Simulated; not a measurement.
Reactions of C$_{2}$H$_{6}$Cl$_{2}$Si (`C[Si](C)(Cl)Cl`).

Calculated with an electronic-structure code (gas phase, PBE0-D4/def2-TZVP geometries, no zero-point term in ΔE). CCSD(T)/CBS is the MP2 limit (def2-TZVPP, def2-QZVPP) plus CCSD(T) − MP2 in def2-TZVPP, frozen cores. This one scheme is used for every species. DFT in def2-TZVPP. One conformer a species, not always the lowest.

| reaction | B2PLYP (kJ/mol) | CCSD(T)/CBS(def2) (kJ/mol) |
| --- | --- | --- |
| `C[Si](C)(Cl)Cl` + `C#N` → `C[Si](C)(Cl)C#N` + HCl | 61 | 63 |
| `C[Si](C)(Cl)Cl` → `CC[SiH](Cl)Cl` | 64 | 65 |
| `C[Si](C)(Cl)Cl` → `CCl` + `C[Si]Cl` | 363 | 376 |
| `C[Si](C)(Cl)Cl` → `Cl[Si]Cl` + `CC` | 201 | 218 |
| `C[Si](C)(Cl)Cl` + PH₃ → `C[Si](C)(P)Cl` + HCl | 91 | 85 |
| `C[Si](C)(Cl)Cl` → `C[SiH](Cl)CCl` | 182 | 183 |
| `C[Si](C)(Cl)Cl` + NH₃ → `C[Si](N)(Cl)Cl` + CH₄ | -63 | -59 |
| `C[Si](C)(Cl)Cl` → `CC([SiH3])(Cl)Cl` | 397 | 394 |
| `C[Si](C)(Cl)Cl` + SiH₄ → `C[Si]([SiH3])(Cl)Cl` + CH₄ | 10 | 8 |
| `C[Si](C)(Cl)Cl` + `C=C[Si](F)(F)Cl` → `C[Si](C)(Cl)/C=C\[Si](F)(F)Cl` + HCl | 119 | 111 |

Largest T1 diagnostic: 0.014, for `C#N`.

Wall times of runs on species here: MP2/def2-QZVPP single point (11 runs), 12 to 36 s each. They ran on 2 to 4 threads of various Arm Neoverse and Intel Xeon processors (where recorded), plus one NVIDIA H100 GPU for 2 of the runs. Some shared hosts and GPUs; development build.
